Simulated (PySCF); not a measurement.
These 2 structures share the formula C2H9NSi3. Theory: PBE0-D3(BJ)/def2-SVP geometry optimisation, gas phase (PySCF). One conformer each; no zero-point energy, no entropy. No frequencies were run at this level. Point groups hold within 0.08 Å.

Task: Rank from lowest to highest electronic energy at this level (kJ/mol).
A. `N#CC([SiH3])([SiH3])[SiH3]`
B. `[CH:1]#[C:2][SiH2:3][N:4]([SiH3:5])[SiH3:6]` with C2–Si3–N4–Si5 66°

Result: B (0.0), A (19.5).

As drawn, the lower has a C≡C bond, which the higher lacks; the higher has a C≡N group, which the lower lacks.

```json
{"SMILES": "C#C[SiH2]N([SiH3])[SiH3]", "E (Eh)": "-1003.94717", "E rel (kJ/mol)": "0.0", "dipole (D)": "0.51", "point group": "C1", "A, B, C (MHz)": "2374, 1199, 975.1"}
{"SMILES": "N#CC([SiH3])([SiH3])[SiH3]", "E (Eh)": "-1003.93975", "E rel (kJ/mol)": "19.5", "dipole (D)": "3.61", "point group": "C3v", "A, B, C (MHz)": "1528, 1525, 1524"}
```

Of two timed runs behind this (PBE0-D3(BJ)/def2-SVP geometry optimisation; inputs of 15 atoms), the shorter took 90 s of wall time and the longer 1.8 min, on one thread (processor not recorded).
